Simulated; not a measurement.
An input meant for YMe3 (C3H9Y) (charge 0, singlet; atoms displaced at random, 0.15 Å in each coordinate).

```yaml
crystal:
  periodic: [false, false, false]
  atoms:
    - {symbol: Y, position_ang: [-0.254355, 0.025959, -0.897103]}
    - {symbol: C, position_ang: [1.943239, -0.074297, -0.169321]}
    - {symbol: H, position_ang: [2.741757, -1.028964, 0.448172]}
    - {symbol: H, position_ang: [2.228917, 0.633755, 1.172771]}
    - {symbol: H, position_ang: [2.992792, 0.673559, -0.849280]}
    - {symbol: C, position_ang: [-1.345587, 2.003746, -0.142292]}
    - {symbol: H, position_ang: [-1.771964, 1.649933, 1.137442]}
    - {symbol: H, position_ang: [-1.923055, 2.335383, -0.869110]}
    - {symbol: H, position_ang: [-0.490446, 2.665339, 0.409167]}
    - {symbol: C, position_ang: [-1.277212, -1.982928, -0.184282]}
    - {symbol: H, position_ang: [-2.065870, -1.721177, 0.252310]}
    - {symbol: H, position_ang: [-0.776341, -2.321365, 0.845736]}
    - {symbol: H, position_ang: [-1.124541, -2.500872, -0.599197]}
basis:
  gaussian: {orbitals: def2-mTZVPP, final_grid: {core_spheres: 5, valence_spheres: 4, degree: 11}}
total_charge: 1
magnetization: {spin_polarized: true, initial_magnetization: 2}
hamiltonian: {xc: {name: wB97}}
scf: {lower_state_search: off}
```

```sh
$ dft run in.yaml --threads 4 --pin off --events-out ev --progress --plain --max-ram 3916MiB
```

**Question.** Predict how the program answers.

**Answer.** The program refused the input. The number of unpaired electrons doesn't fit the electron count.
```
Error: a molecule whose nuclei and cores have a total charge of 38 cannot have a net charge of 1 together with 2 unpaired electrons
```

Time and hardware: the run behind this (13 atoms in its input) lasted 0.06 s of wall time on 4 threads of Arm Neoverse V1. The host was shared, so the time is rough. The program was a development build.
